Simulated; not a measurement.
Program: an electronic-structure code.

input.yaml

```yaml
accuracy: low
crystal:
  lattice:
    - [7.365606, 0.0, 0.0]
    - [0.0, 7.365606, 0.0]
    - [0.0, 0.0, 7.365606]
  atoms:
    - { symbol: S, position: [0.28522607, 0.14672696, 0.44737387] }
    - { symbol: O, position: [0.30226395, 0.21089431, 0.62722986] }
    - { symbol: O, position: [0.32089635, -0.04336081, 0.43003323] }
    - { symbol: S, position: [0.94699494, 0.4645762, 0.34907114] }
    - { symbol: O, position: [1.11583351, 0.55040958, 0.2963269] }
    - { symbol: O, position: [0.78457871, 0.55438683, 0.27195156] }
    - { symbol: S, position: [0.76921677, 0.95851634, 0.56471508] }
    - { symbol: O, position: [0.79052106, 0.75880945, 0.58251801] }
    - { symbol: O, position: [0.90086252, 1.03547242, 0.42725611] }
    - { symbol: S, position: [0.17270168, 0.91868851, 0.94738492] }
    - { symbol: O, position: [0.0310106, 1.05624435, 0.9909686] }
    - { symbol: O, position: [0.1065028, 0.75064813, 0.88514267] }
    - { symbol: S, position: [0.60523692, 0.51496938, 0.87623753] }
    - { symbol: O, position: [0.72709175, 0.38102794, 0.80262306] }
    - { symbol: O, position: [0.44859105, 0.44087922, 0.97753099] }
    - { symbol: S, position: [0.59088991, 0.96336758, 0.07113894] }
    - { symbol: O, position: [0.66488795, 0.9560377, -0.10609376] }
    - { symbol: O, position: [0.63230151, 1.12304672, 0.17365391] }
basis:
  ecutwfc: 420.0
kpoints:
  mp_grid: { grid: [1, 1, 1] }
hamiltonian:
  xc: pbe
  dispersion: d3bj
scf:
  occupations: { method: fermi_dirac, width: 0.02 }
  lower_state_search: "off"
  max_iter: 5
md:
  timestep: 1
  n_steps: 25
  ensemble: nve
  temperature: 700.0
  initial_velocities: maxwell_boltzmann
  seed: 322168
```

Launched with:

```bash
$ dft run input.yaml --threads 1 --pin off --max-ram 3072MiB --backend cpu --events-out ev --progress --plain --runs-dir out
```

What happens when this is run?

No converged result was reached.

```
[...]
Error: did not converge after 5 iterations: dr2 = 1.41e-4 (threshold 1.80e-8), under the density mixer `msr1`, which `scf.mixing.algorithm: auto` chose by the deck's other keys (type `scf.mixing.algorithm: msr1` to keep it); raise `scf.max_iter`, which need not help a stalled SCF, or adjust the mixing (`scf.mixing`) or, under a smearing, its width (`scf.occupations.width`, in either direction: another width is another result); this run sums exchange and correlation on more points than the dense …
```

Run time: the PBE-D3(BJ) dynamics run behind this (18 atoms in its input) lasted 2.2 s of wall time on one thread of Arm Neoverse V1, with a peak memory of 0.36 GiB. The host was shared, so the time is rough. The program was a development build.
